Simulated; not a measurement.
Basis sets compared for Cu(NH3)(OMe) (CH₆CuNO). Charge 0, multiplicity 1. Geometry PBE-D4/def2-SVP. The program on 2 threads of AMD EPYC 7R13 on a shared host; times are rough, and most runs start from earlier orbitals.

Cartesian coordinates in Å:
```
Cu 0.3165 0.4206 0.3379
N 0.3185 2.3435 0.4105
H -0.5260 2.7236 0.8658
H 0.3627 2.7693 -0.5283
H 1.1264 2.7119 0.9374
O 0.4400 -1.3607 0.3856
C -0.3316 -2.1865 -0.4159
H -1.4420 -2.1275 -0.2336
H -0.0610 -3.2608 -0.2346
H -0.2034 -2.0334 -1.5248
```

Binding counts from free atoms (Cu doublet, N quartet, H doublet, O triplet, C triplet) in the same basis, without a counterpoise term.

```
              level  functions  energy (Eh)  HOMO (eV)  LUMO (eV)  binding per atom (eV)  wall time
    PBE-D4/def2-SVP        103   -1811.4166      -3.32      -1.18                   3.59      1.6 s
   PBE-D4/def2-TZVP        174   -1811.8752      -3.83      -1.51                   3.52      2.3 s
r2SCAN-D4/def2-TZVP        174   -1812.2088      -4.02      -0.94                   3.45        4 s
   PBE0-D4/def2-SVP        103   -1811.4287      -4.83      -0.39                   3.47      2.2 s
  PBE0-D4/def2-TZVP        174   -1811.8730      -5.26      -0.71                   3.41        4 s
```

(1) Estimate the rows for PBE-D4/def2-TZVPD, r2SCAN-D4/def2-TZVPD, PBE0-D4/def2-TZVPD.

Answers

(1) 
```tsv
level	functions	energy (Eh)	HOMO (eV)	LUMO (eV)	binding per atom (eV)	wall time
PBE-D4/def2-TZVPD	216	-1811.8800	-4.00	-1.77	3.53	3.4 s
r2SCAN-D4/def2-TZVPD	216	-1812.2125	-4.15	-1.19	3.46	6 s
PBE0-D4/def2-TZVPD	216	-1811.8768	-5.38	-1.06	3.42	5.5 s
```
